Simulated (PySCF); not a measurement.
Here is a job for PySCF.
```python
from pyscf import gto, scf, dft, solvent

mol = gto.Mole()
mol.atom = '''
    B     0.185691    0.271079    0.529985
    F     0.688120    0.130659    1.757911
    C    -0.041960   -1.039827   -0.350507
    C    -0.621204   -0.786094   -1.744513
    H    -0.700787   -1.721309    0.192832
    H     0.908250   -1.570142   -0.448248
    H     0.042300   -0.150003   -2.328314
    H    -1.595059   -0.303831   -1.675950
    H    -0.748234   -1.721813   -2.283986
    O    -0.076422    1.529078    0.168746
    H    -0.437638    1.658679   -0.707305
'''
mol.basis = '6-31g'
mol.charge = 0
mol.spin = 0
mol.verbose = 4
mol.build()

mf = dft.RKS(mol)
mf.xc = 'pbe'
mf = mf.PCM()
mf.with_solvent.method = 'IEF-PCM'
mf.with_solvent.eps = 7.4257
mf.with_solvent.vdw_scale = 1.1
mf.kernel()
```

Task: Estimate the Mulliken (on the basis functions themselves) charges in atom order that PBE/6-31G, IEF-PCM(tetrahydrofuran) in PySCF returns for this input.

Result: B1 0.56, F2 -0.29, C3 -0.49, C4 -0.50, H5 0.18, H6 0.18, H7 0.16, H8 0.16, H9 0.16, O10 -0.56, H11 0.43

Task: Give the HOMO-LUMO gap at the level PBE/6-31G, IEF-PCM(tetrahydrofuran).

Result: 7.35 eV

Task: What number of basis functions does PBE/6-31G, IEF-PCM(tetrahydrofuran) give?

Result: 57

Task: Give the nuclear repulsion energy at the level PBE/6-31G, IEF-PCM(tetrahydrofuran).

Result: 168.7468 Eh

Task: What HOMO energy does PBE/6-31G, IEF-PCM(tetrahydrofuran) give?

Result: -7.01 eV
